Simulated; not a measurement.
Calculated with an electronic-structure code (gas phase, PBE0-D4/def2-TZVP geometries, no zero-point term in ΔE). CBS: MP2 limit from def2 TZ/QZ plus the TZ coupled-cluster correction, frozen cores. This one scheme is used for every species. Functionals use def2-TZVPP. B3LYP here is the variant with VWN-RPA as its local correlation; programs differ in this. HSE06 is defined as in plane-wave codes. Elements past krypton have def2 core potentials. For Sn outer-core shells are correlated without core-valence functions, which leaves a few kJ/mol of doubt a bond. Each species was taken in one conformer, which may not be the lowest.

Consider the cleavage of the Al–Sn bond: `[SiH3][AlH][SnH3]` + `C=N` → `C=[N][AlH][SiH3]` + `[SnH4]`.

(1) Is it downhill or uphill in electronic energy at CCSD(T)/CBS, and by how much? (Estimate.)

(2) What do these levels give: r2SCAN-D4, B3LYP-D4, B2PLYP, HSE06, RPA@PBE/def2-TZVPP, MP2/CBS(def2)? (An estimate is asked.)

Largest T1 diagnostic among the species: 0.015.

Results:

(1) The program gave: Downhill: ΔE = -31.7 kJ/mol.

(2) The calculation gave: r2SCAN-D4 -44.8, B3LYP-D4 -45.6, B2PLYP -45.2, HSE06 -32.1, RPA@PBE/def2-TZVPP -36.4, MP2/CBS(def2) -35.4 kJ/mol.

From r2SCAN to r2SCAN0 (25 % exact exchange), in def2-TZVPP and without D4, ΔE moves by +4.4 kJ/mol. Leaving LDA and LC-ωPBE aside and taking each functional with its dispersion term where it has one, the values, not all of them listed here, spread over 24.4 kJ/mol, from B97M-V to HSE06-D4. LDA lies −9.6 kJ/mol from PBE without D4.

Wall-clock times of runs on species here (5 to 10 atoms): PBE0-D4/def2-TZVPP single point (4 runs), 0.6 to 4.3 s each; B3LYP-D4/def2-TZVPP single point (4 runs), 0.8 to 7 s each; PBE0-D4/def2-TZVP relaxation (4 runs), 2.6 s to 3.9 min each; PBE0-D4/def2-TZVP vibrational analysis (4 runs), 11 s to 2.8 min each. They ran on 2 threads of various AMD EPYC, Arm Neoverse and Intel Xeon processors (where recorded). Some hosts were shared, so the times are rough. The program was a development build.
